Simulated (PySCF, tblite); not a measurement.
C6H15P.
Cartesian coordinates in Å at the GFN2-xTB level; atoms count from 1:
```
atom  x, y, z in Å
C1     3.2334   -0.2236   -0.1561
C2     1.7947    0.1455   -0.5012
P3     0.6896   -0.2215    0.9549
C4    -1.0439    0.0659    0.2514
C5    -2.0041   -0.4369    1.3329
C6    -1.2409    1.5682    0.0522
C7    -1.3119   -0.6798   -1.0531
H8     3.3135   -1.2884    0.0568
H9     3.5677    0.3222    0.7243
H10    3.9005    0.0138   -0.9831
H11    1.4678   -0.4032   -1.3868
H12    1.7302    1.2170   -0.7110
H13    0.6722   -1.6101    0.7397
H14   -3.0376   -0.2539    1.0413
H15   -1.8747   -1.5065    1.4929
H16   -1.8160    0.0739    2.2760
H17   -2.2754    1.7829   -0.2127
H18   -0.6013    1.9427   -0.7452
H19   -1.0015    2.1074    0.9679
H20   -2.3616   -0.5726   -1.3254
H21   -0.7148   -0.2817   -1.8703
H22   -1.0965   -1.7421   -0.9463
```

Jobs on this species (22 atoms, 66 electrons) with PySCF (density fitting) and tblite. Hardware of each: one thread, Arm Neoverse N1 (aarch64), shared host. Times come from a shared host and carry two figures at best.

| level and settings | work | basis functions | SCF cycles | wall time |
| --- | --- | --- | --- | --- |
| PBE0/pcSseg-1 | shieldings, charges and field gradients | 201 | ? | ? |
| GFN2-xTB | L-BFGS relaxation | – | – | – |
| GFN2-xTB | Hessian by finite differences | – | – | – |

Problem. Fill in the missing figures.

Solution. 
- PBE0/pcSseg-1; shieldings, charges and field gradients: 55 s, 12 SCF cycles
